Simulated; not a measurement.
```yaml
crystal:
  periodic: [false, false, false]
  atoms:
    - {symbol: C, position_ang: [2.982398, 2.784532, 0.464364]}
    - {symbol: O, position_ang: [2.839073, 1.601945, -0.168653]}
    - {symbol: C, position_ang: [3.172420, 0.325926, 0.650476]}
    - {symbol: O, position_ang: [1.813464, 0.478953, 1.580402]}
    - {symbol: C, position_ang: [1.156398, -0.676149, 0.911593]}
    - {symbol: O, position_ang: [-0.180352, -0.220995, 0.328143]}
    - {symbol: C, position_ang: [-1.079761, 0.345152, 1.191139]}
    - {symbol: O, position_ang: [-1.772796, -0.586429, 1.946399]}
    - {symbol: C, position_ang: [-3.043390, -0.726964, 1.282286]}
    - {symbol: C, position_ang: [-3.080604, -2.173563, 0.785089]}
    - {symbol: C, position_ang: [-3.079097, 0.651505, 0.316383]}
    - {symbol: C, position_ang: [-4.522562, 0.932967, -0.492942]}
    - {symbol: C, position_ang: [-4.002028, 1.928292, -1.549549]}
    - {symbol: C, position_ang: [-2.979185, 2.707101, -1.430841]}
    - {symbol: C, position_ang: [-1.855536, 2.329555, -0.395576]}
    - {symbol: C, position_ang: [-2.081997, 1.102333, 0.248527]}
    - {symbol: C, position_ang: [1.905086, -1.335819, 0.013250]}
    - {symbol: C, position_ang: [1.644063, -2.568262, -0.444951]}
    - {symbol: C, position_ang: [2.586018, -3.244817, -1.605722]}
    - {symbol: C, position_ang: [3.838231, -2.256191, -1.673203]}
    - {symbol: C, position_ang: [4.162950, -0.975454, -1.083062]}
    - {symbol: C, position_ang: [3.071615, -0.834093, -0.059020]}
    - {symbol: H, position_ang: [2.835554, 3.544304, -0.057168]}
    - {symbol: H, position_ang: [3.843685, 2.873224, 1.092875]}
    - {symbol: H, position_ang: [1.803041, 2.674885, 1.006323]}
    - {symbol: H, position_ang: [3.808008, 0.647307, 1.403277]}
    - {symbol: H, position_ang: [0.763413, -1.346754, 2.025167]}
    - {symbol: H, position_ang: [-0.500834, 1.037808, 1.759978]}
    - {symbol: H, position_ang: [-3.849034, -0.714141, 2.053385]}
    - {symbol: H, position_ang: [-2.459263, -2.047721, -0.213875]}
    - {symbol: H, position_ang: [-4.027077, -2.219375, 0.159198]}
    - {symbol: H, position_ang: [-2.964282, -2.668631, 1.223208]}
    - {symbol: H, position_ang: [-5.383760, 0.410479, -0.374373]}
    - {symbol: H, position_ang: [-4.931245, 2.325200, -1.942811]}
    - {symbol: H, position_ang: [-2.757410, 3.393437, -2.175340]}
    - {symbol: H, position_ang: [-0.940291, 2.731665, -0.695762]}
    - {symbol: H, position_ang: [0.688323, -3.128560, -0.355066]}
    - {symbol: H, position_ang: [2.463261, -4.077608, -2.016038]}
    - {symbol: H, position_ang: [4.630350, -2.787181, -2.382633]}
    - {symbol: H, position_ang: [5.085785, -0.725446, -1.134123]}
basis:
  gaussian: {orbitals: "6-31++G**", fitting: {mean_field: def2-universal-jkfit}}
hamiltonian: {xc: {name: PBE0-DH}, pseudopotentials: {relativity: none}}
relax: {f_tol: 0.001, max_steps: 1}
output: {forces: true}
```

```sh
$ dft run in.yaml --threads 2 --pin off --events-out ev --progress --plain --max-ram 32768MiB --backend cuda --devices 0, --max-vram 18GiB
```

Shortened log:

```
Functional definition: PBE0-DH
1982 factors; integrals over basis functions are off by at most 3.0e-1 eV
mean field evaluation 1: about -27051.8741 eV, gradient 9.9e1 eV
mean field evaluation 2: about -27051.8652 eV, gradient 9.9e1 eV
mean field evaluation 4: about -27073.0369 eV, gradient 2.5e1 eV
mean field evaluation 8: about -27074.7110 eV, gradient 3.5e-1 eV
mean field evaluation 16: about -27074.7124 eV, gradient 4.4e-4 eV
mean field -27074.71238255 eV, -994.9773281594 hartree, gradient 7.0e-6 eV, S^2 0.000000; 0 other end points of the search recorded, 0 dependent functions left out; unrestricted orbitals would lower it
22 core orbitals not correlated: weight in the atoms' cores, before any rotation towards them, 1.000 or more for the frozen orbitals, at most 0.000 for the correlated occupied ones
reference -27074.71247461 eV, -994.9773315426 hartree; 57, 57 occupied and 447, 447 virtual orbitals, 1982 factors
second order -110.88084432 eV of doubles, -0.00000000 eV of singles
relax step   1: F+E_penalty+E_count = -27088.57248809 eV  Δ(F+E_penalty+E_count) = +0.000e0 eV  max|allowed force component| = 4.585e1 eV/Å  Δτ_max = 0.0000 Å  (46 SCF iters, accepted)
Error: geometry relaxation did not converge after 1 steps: max|allowed force component| = 4.58e1 eV/Å (threshold 1.0e-3). Raise `relax.max_steps` over both its present limit and 1, loosen `relax.f_tol`, or start from a geometry closer to equilibrium. Where this run's directory can be resumed (`checkpoint.write`), a resume goes on for up to `relax.max_steps` more
```

Task: Something in this input is off. What?

Result: The relaxation is allowed too few steps for its threshold. The SCF steps converged, but the relaxation ran out of steps.

Run time: the calculation behind this (40 atoms in its input) lasted 13 s of wall time on one NVIDIA H100 GPU, with 2 threads of AMD EPYC 7R13. The host and GPU were shared with other jobs. The program was a development build.
